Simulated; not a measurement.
Consider the silylene formation by 1,1-elimination: `C[SiH2][SiH2][SiH2]F` → `F[SiH2][SiH3]` + `C[SiH]`.

Gas-phase electronic energies from the program, PBE0-D4/def2-TZVP geometries. CCSD(T)/CBS is the MP2 limit (def2-TZVPP, def2-QZVPP) plus CCSD(T) − MP2 in def2-TZVPP, frozen cores. This one scheme is used for every species. Functionals use def2-TZVPP. B3LYP here is the variant with VWN-RPA as its local correlation; programs differ in this. Each species was taken in one conformer, which may not be the lowest.

`C[SiH2][SiH2][SiH2]F`:

Z-matrix (Å, degrees):
```
C
Si 1 1.874
H 1 1.092 2 110.5
H 1 1.092 2 110.7 3 -120.3
H 1 1.092 2 110.7 3 119.7
Si 2 2.342 1 110.3 3 -57.7
H 2 1.490 1 110.9 3 -179.3
H 2 1.490 1 110.6 3 61.4
Si 6 2.341 2 108.8 1 61.4
H 6 1.491 2 111.8 1 -179.8
H 6 1.491 2 110.8 1 -59.0
F 9 1.612 6 108.5 2 -46.5
H 9 1.487 6 111.0 2 71.1
H 9 1.487 6 113.8 2 -165.7
```

`F[SiH2][SiH3]`:

Cartesian coordinates in Å:
```
F 0.851 1.909 -0.879
Si 0.881 0.315 -0.682
Si -0.893 -0.349 0.696
H 0.782 -0.309 -2.028
H 2.193 -0.041 -0.082
H -0.782 0.282 2.037
H -0.834 -1.828 0.850
H -2.198 0.021 0.088
```

`C[SiH]`:

```xyz
6

C    -0.160    0.356   -0.357
Si    0.779   -0.030    1.240
H     0.252   -0.239   -1.182
H    -0.141    1.410   -0.635
H    -1.205    0.032   -0.255
H     0.476   -1.530    1.189
```

```
             level  ΔE (kcal/mol)  difference from CCSD(T)/CBS
            PBE-D4           61.1                          2.9
          B3LYP-D4           57.3                         -0.9
           ωB97X-V           60.7                          2.5
            B2PLYP           55.8                         -2.4
               PBE           58.4                          0.2
            r2SCAN           62.5                          4.3
     HF/def2-TZVPP           51.1                         -7.1
    MP2/def2-TZVPP           60.2                          2.0
SCS-MP2/def2-TZVPP           56.9                         -1.3
   CCSD/def2-TZVPP           55.4                         -2.8
CCSD(T)/def2-TZVPP           56.7                         -1.5
     HF/def2-QZVPP           51.0                         -7.2
SCS-MP2/def2-QZVPP           57.7                         -0.5
      HF/CBS(def2)           50.9                         -7.3
     MP2/CBS(def2)           61.7                          3.5
    CCSD/CBS(def2)           56.9                         -1.3
       CCSD(T)/CBS           58.2                            0
```

Largest T1 diagnostic among the species: 0.012.

From PBE to PBE0 (25 % exact exchange), in def2-TZVPP and without D4, ΔE moves by +2.0 kcal/mol. In def2-TZVPP, CCSD(T) changes the Hartree–Fock value by +5.6 kcal/mol (the triples alone add +1.3 kcal/mol) and MP2 changes it by +9.1 kcal/mol.

CCSD(T)/CBS has its own doubt, a few kJ/mol and more with outer-core shells, so smaller differences from it don't rank the levels.

Wall times of runs on species here (6 to 14 atoms): PBE-D4/def2-TZVPP single point (3 runs), 1.1 to 2.4 s each on 2 threads, plus one NVIDIA H100 GPU for one of the runs; B3LYP-D4/def2-TZVPP single point (3 runs), 1.7 to 2.4 s each on 2 threads, plus one NVIDIA H100 GPU for one of the runs; wB97X-V/def2-TZVPP single point (3 runs), 2.8 to 3.8 s each on 2 threads, plus one NVIDIA H100 GPU for one of the runs; MP2/def2-QZVPP single point (2 runs), 7.5 to 8.5 s each on 2 threads, plus one NVIDIA H100 GPU for one of the runs; PBE0-D4/def2-TZVP relaxation (3 runs), 8.5 to 36 s each on 2 threads, plus one NVIDIA H100 GPU for one of the runs; CCSD(T)/def2-QZVPP single point, 3.9 min on 2 threads. The processor was AMD EPYC 7R13 (where recorded). Some hosts and some GPUs were shared with other jobs. The program was a development build.
